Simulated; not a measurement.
Reaction (ligand exchange at the Al–C bond): `[SiH3][CH2][AlH][Cl]` + CH₃OH → `C[O][AlH][Cl]` + `C[SiH3]`

Computed with an electronic-structure code on PBE0-D4/def2-TZVP structures; ΔE is electronic, products minus reactants. CCSD(T)/CBS adds triple-zeta CCSD(T) − MP2 to the extrapolated MP2 energy (def2 sets, frozen cores). This one scheme is used for every species. Functionals use def2-TZVPP. One conformer a species, not always the lowest.

(1) Is it downhill or uphill in electronic energy at CCSD(T)/CBS, and by how much? (Best estimate.)

(2) What do these levels give: PBE-D4, revPBE-D4, BLYP-D4, CCSD/def2-TZVPP, MP2/def2-QZVPP, HF/CBS(def2)? (Estimate.)

Largest T1 diagnostic among the species: 0.011.

Results:

(1) The calculation gave: Downhill: ΔE = -125.3 kJ/mol.

(2) The calculation gave: PBE-D4 -118.7, revPBE-D4 -118.2, BLYP-D4 -132.2, CCSD/def2-TZVPP -129.2, MP2/def2-QZVPP -128.1, HF/CBS(def2) -141.4 kJ/mol.

The D4 term adds +3.0 kJ/mol with B3LYP and +1.8 kJ/mol with PBE0; it sums over pairs of atoms, weighted by their polarisabilities, and B3LYP, whose exchange is more repulsive, gets the larger term. Leaving LDA and LC-ωPBE aside and taking each functional with its dispersion term where it has one, the values, not all of them listed here, spread over 17.3 kJ/mol, from CAM-B3LYP-D4 to revPBE-D4. At CCSD(T), def2-SVP lies −7.4 kJ/mol from the extrapolated value and def2-TZVPP −1.9 kJ/mol.

B3LYP here is the variant with VWN-RPA as its local correlation; programs differ in this.

Wall times of runs on species here (6 to 10 atoms): CCSD(T)/def2-SVP single point (4 runs), 0.35 to 6 s each on 2 to 4 threads; PBE0-D4/def2-TZVPP single point (4 runs), 0.7 to 8.5 s each on 2 to 4 threads; PBE0-D4/def2-TZVP relaxation (4 runs), 2.9 s to 1.9 min each on 2 to 4 threads; CCSD(T)/def2-QZVPP single point, 87 s on 2 threads. They ran on Arm Neoverse V2 or Intel Xeon Platinum 8259CL (where recorded). Some hosts were shared, and the program was a development build.
